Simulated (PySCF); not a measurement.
PySCF input:

```python
from pyscf import gto, scf, dft

mol = gto.M(
    atom='''
    B    -0.00000000   -0.00000000   -2.21817101
    I     0.00000000    0.00000000    0.20926142
    ''',
    basis='def2-tzvpd',
    ecp='def2-tzvp',
    charge=-1,
    spin=1,
    symmetry='C2v',
    verbose=4,
)

mf = scf.UHF(mol).density_fit(auxbasis='def2-universal-jkfit')
mf.conv_tol = 1e-9
mf.max_cycle = 100
mf.max_memory = 1500
mf.kernel()
if not mf.converged:
    mf = mf.newton()
    mf.kernel(mf.make_rdm1())
mf.analyze()
```

Q: Predict the final energy.

A: -321.28699 Eh (HF/def2-TZVPD).
